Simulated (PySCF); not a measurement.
A side-by-side comparison of computed properties.

First species: C8H12.
SMILES: `CC(/C=C\C(=C)C)=C`

Second species: C₂H₁₀NPSi.
SMILES: `P[Si@H](N)CC`

Levels: PBE0/def2-SVPD for dipole moment, HOMO energy, LUMO energy, HOMO–LUMO gap, static isotropic polarisability and electronic spatial extent ⟨r²⟩ about the centre of nuclear charge; TDDFT PBE0/def2-SVPD for lowest singlet excitation; TDA PBE0/def2-SVPD for lowest triplet excitation (Tamm–Dancoff); GFN2-xTB for rotational constant A and rotational constant C. Geometries: GFN2-xTB. Each species is one conformer at its optimised geometry, gas phase, non-relativistic unless stated. Electronic properties by PySCF.

The conformers computed, where there is a choice (atom-mapped SMILES and torsion angles):
- `[CH2:1]=[C:2]([CH3:3])/[CH:4]=[CH:5]\[C:6](=[CH2:7])[CH3:8]`: C1–C2–C4–C5 -131°, C4–C5–C6–C7 -133°
- `[CH3:1][CH2:2][Si@@H:3]([NH2:4])[PH2:5]`: C1–C2–Si3–N4 64°, H–N4–Si3–C2 -58°, H–N4–Si3–C2 159°, H–P5–Si3–C2 165°, H–P5–Si3–C2 72°

| property | column X | column Y |
| --- | --- | --- |
| dipole moment | 1.47 D | 0.14 D |
| HOMO energy | -7.14 eV | -6.65 eV |
| LUMO energy | 0.23 eV | -0.93 eV |
| HOMO–LUMO gap | 7.37 eV | 5.72 eV |
| lowest singlet excitation | 6.16 eV | 5.00 eV |
| lowest triplet excitation (Tamm–Dancoff) | 5.59 eV | 3.31 eV |
| static isotropic polarisability | 87.5 au | 100.0 au |
| electronic spatial extent ⟨r²⟩ about the centre of nuclear charge | 922 bohr² | 1106 bohr² |
| rotational constant A | 4.951 GHz | 3.468 GHz |
| rotational constant C | 1.362 GHz | 1.268 GHz |

Question: Which column belongs to which species?

Answer: Column X is the second species and column Y the first. The first has 20 atoms and 60 electrons, the second 15 and 58.

Question: How does each property change from the first species to the second?

Answer: dipole moment +1.33 D; HOMO energy -0.49 eV; LUMO energy +1.16 eV; HOMO–LUMO gap +1.65 eV; lowest singlet excitation +1.16 eV; lowest triplet excitation (Tamm–Dancoff) +2.28 eV; static isotropic polarisability -12.5 au; electronic spatial extent ⟨r²⟩ about the centre of nuclear charge -184 bohr²; rotational constant A +1.483 GHz; rotational constant C +0.094 GHz.

On the first: The dipole matches unit charges of opposite sign 0.03 Å apart (1 e·Å = 4.8032 D). The polarisability is 14.83 Å³ as a volume (1 au = 0.148185 Å³), or 1.67 au for each of the 60 electrons.

On the second: In wavenumbers S1 is 49700 cm⁻¹ (1 eV = 8065.54 cm⁻¹). A dipole of 1.47 D is allowed in C1, and pure rotational transitions are dipole-allowed.

Time and hardware: of two timed runs behind this (TDDFT PBE0/def2-SVPD; inputs of 15 to 20 atoms), the shorter took 20 s of wall time and the longer 1.7 min, on one thread of Arm Neoverse V1 or Intel Xeon at 2.7 GHz. The hosts were shared, so the times are rough.
